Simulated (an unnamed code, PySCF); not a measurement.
[(1R,2S)-2-fluorocyclopropyl]methanol (C4H7FO), SMILES OC[C@H]1C[C@@H]1F. Atoms are numbered in the order given.

```xyz
13

O      2.4029     0.5903     0.2100
C      1.4275    -0.1242    -0.4995
C      0.1320    -0.2801     0.2531
C     -0.7404     0.9252     0.5192
C     -1.1803    -0.1258    -0.4344
F     -2.1951    -0.9447    -0.0618
H      2.5594     0.1342     1.0432
H      1.7921    -1.1232    -0.8132
H      1.2466     0.4469    -1.4247
H      0.1288    -1.0369     1.0468
H     -0.4184     1.8937     0.1269
H     -1.2626     0.9625     1.4782
H     -1.2023     0.0867    -1.5093
```

Coordinates come from a PBE0-D3(BJ)/def2-SVP optimisation. The values are those of a single conformer.

Two levels are set side by side: PBE-D3(BJ)/def2-SVP (unnamed code) and PBE0-D3(BJ)/def2-SVP (unnamed code). Each level has its own optimised geometry; the coordinates shown are those of the second. Frequencies come from the Hessian of PySCF at each geometry. Differences are taken from unrounded values.

| quantity | PBE0-D3(BJ) | PBE-D3(BJ) | PBE-D3(BJ) minus PBE0-D3(BJ) |
|---|---|---|---|
| mean bond length (Å) | 1.254 | 1.265 | 0.011 |
| bond O1–C2 (Å) | 1.402 | 1.417 | 0.015 |
| bond C2–C3 (Å) | 1.506 | 1.515 | 0.009 |
| bond C3–C4 (Å) | 1.511 | 1.523 | 0.012 |
| bond C3–C5 (Å) | 1.489 | 1.502 | 0.013 |
| bond C4–C5 (Å) | 1.486 | 1.497 | 0.012 |
| bond C5–F6 (Å) | 1.356 | 1.371 | 0.015 |
| bond O1–H7 (Å) | 0.963 | 0.975 | 0.012 |
| bond C2–H8 (Å) | 1.109 | 1.119 | 0.010 |
| bond C2–H9 (Å) | 1.102 | 1.111 | 0.009 |
| bond C3–H10 (Å) | 1.097 | 1.105 | 0.008 |
| bond C4–H11 (Å) | 1.094 | 1.102 | 0.008 |
| bond C4–H12 (Å) | 1.093 | 1.101 | 0.008 |
| bond C5–H13 (Å) | 1.096 | 1.105 | 0.009 |
| highest harmonic wavenumber (cm⁻¹) | 3883 | 3702 | -181 |
| mean harmonic wavenumber (cm⁻¹) | 1432 | 1378 | -54 |
| zero-point energy (kcal/mol) | 67.53 | 64.99 | -2.54 |

GGA bonds tend to be longer and softer than those of functionals with exact exchange. Differences between two approximate levels are no errors against the true value.
